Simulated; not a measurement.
def2 core potentials replace the inner electrons of Sn.

Cartesian coordinates (Å):
```xyz
122

Sn     3.4429    -0.3069    -0.2100
Sn     1.8059     2.5245     0.2045
Sn    -1.4614     2.5337    -0.1916
Sn    -3.0925    -0.3002     0.1958
Sn    -1.4575    -3.1306    -0.2104
Sn     1.8110    -3.1436     0.1976
O      2.7602     1.0508     1.3238
O      0.0386     2.6220     1.3311
O     -2.2912     1.2759     1.3266
O     -2.2917    -1.8599     1.3168
O      0.0381    -3.1890     1.3062
O      2.7421    -1.6325     1.3081
Sn     2.1398    -0.3091     2.8872
Sn    -0.8154     1.4083     2.9050
Sn    -0.8077    -2.0061     2.8862
O      0.1672    -0.2927     2.0803
O      1.0809     1.2683     3.9796
O     -1.6455    -0.3032     3.9790
O      1.1479    -1.9984     3.8832
O      2.6201     1.2582    -1.3169
O      0.2991     2.5971    -1.3147
O     -2.3989     1.0406    -1.3174
O     -2.4096    -1.6467    -1.3312
O      0.3066    -3.2321    -1.3335
O      2.6293    -1.8817    -1.3243
Sn     1.1656     1.3965    -2.8910
Sn    -1.7884    -0.2985    -2.8968
Sn     1.1697    -2.0128    -2.9063
O      0.1812    -0.3154    -2.0852
O     -0.7444     1.3033    -3.9624
O     -0.7296    -1.8617    -3.9876
O      2.1223    -0.2971    -3.8985
C      5.6006    -0.2074    -0.2842
C      6.1266     1.1174     0.2621
H      5.8659    -0.3728    -1.3474
H      5.9522    -1.0847     0.2951
H      7.2349     1.1369     0.2118
H      5.7575     1.9828    -0.3246
H      5.8386     1.2788     1.3199
C      2.8005     4.4431     0.2654
C      1.9316     5.5530    -0.3215
H      3.7482     4.2967    -0.2911
H      3.0584     4.6153     1.3295
H      2.4688     6.5229    -0.2803
H      1.6697     5.3625    -1.3813
H      0.9848     5.6790     0.2418
C     -2.5349     4.3771    -0.5470
C     -2.6457     4.6686    -2.0418
H     -1.9825     5.1632     0.0051
H     -3.5220     4.2493    -0.0597
H     -3.2021     5.6136    -2.2098
H     -1.6503     4.7856    -2.5163
H     -3.1905     3.8676    -2.5818
C     -5.2513    -0.2090     0.2739
C     -5.7895     1.1068    -0.2827
H     -5.5178    -0.3671     1.3383
H     -5.6009    -1.0941    -0.2950
H     -6.8974     1.1227    -0.2255
H     -5.4195     1.9809     0.2907
H     -5.5098     1.2572    -1.3444
C     -2.6304    -4.9462    -0.2663
C     -4.0494    -4.7187     0.2487
H     -2.0612    -5.6763     0.3435
H     -2.6029    -5.2917    -1.3191
H     -4.6246    -5.6669     0.2164
H     -4.0606    -4.3578     1.2964
H     -4.6002    -3.9803    -0.3683
C      2.8808    -4.9854     0.5660
C      3.1752    -5.1492     2.0550
H      3.7962    -4.9332    -0.0562
H      2.2361    -5.7891     0.1576
H      3.7100    -6.1050     2.2331
H      3.8142    -4.3313     2.4427
H      2.2491    -5.1673     2.6637
C      3.9899    -0.2659     4.0262
C      4.3887     1.1296     4.4901
H      4.7291    -0.7128     3.3310
H      3.8533    -0.9768     4.8654
H      5.3788     1.1078     4.9913
H      4.4641     1.8412     3.6423
H      3.6707     1.5431     5.2279
C     -1.7308     2.9868     4.0886
C     -2.3399     4.1038     3.2504
H     -0.9247     3.3462     4.7592
H     -2.4797     2.4718     4.7232
H     -2.7912     4.8808     3.9018
H     -1.5778     4.6039     2.6198
H     -3.1427     3.7249     2.5863
C     -1.7781    -3.5873     4.0179
C     -3.1729    -3.2200     4.5085
H     -1.0848    -3.8448     4.8435
H     -1.7840    -4.4428     3.3125
H     -3.6531    -4.0869     5.0084
H     -3.1480    -2.3994     5.2546
H     -3.8373    -2.9120     3.6749
H      1.5466     2.0642     4.2986
H     -2.5696    -0.3090     4.2920
H      1.1431    -1.9903     4.8604
C      2.0474     3.0246    -4.0292
C      1.0383     4.0716    -4.4833
H      2.5836     2.5509    -4.8754
H      2.8137     3.4373    -3.3426
H      1.5481     4.9096    -5.0027
H      0.3020     3.6546    -5.2000
H      0.4812     4.5061    -3.6278
C     -3.6349    -0.2462    -4.0413
C     -4.0879     1.1673    -4.3867
H     -4.3652    -0.7844    -3.4042
H     -3.4500    -0.8633    -4.9430
H     -5.0643     1.1493    -4.9142
H     -4.2127     1.7937    -3.4797
H     -3.3720     1.6774    -5.0629
C      2.0757    -3.5901    -4.0991
C      2.7177    -4.6852    -3.2562
H      2.8108    -3.0682    -4.7437
H      1.2642    -3.9724    -4.7502
H      3.1661    -5.4647    -3.9067
H      3.5292    -4.2830    -2.6175
H      1.9771    -5.1879    -2.6023
H     -1.2187     2.1363    -4.1460
H     -1.1851    -2.6302    -4.3803
H      2.1416    -0.2905    -4.8753
```
Charge +2, spin multiplicity 1.

Question: What is the computed HOMO–LUMO gap, HOMO and total energy (PBE-D3(BJ)/def2-SVP)?

Answer: 
```yaml
HOMO–LUMO gap: 3.22 eV
HOMO: -10.45 eV
total_energy: -5026.3395 Ha
```
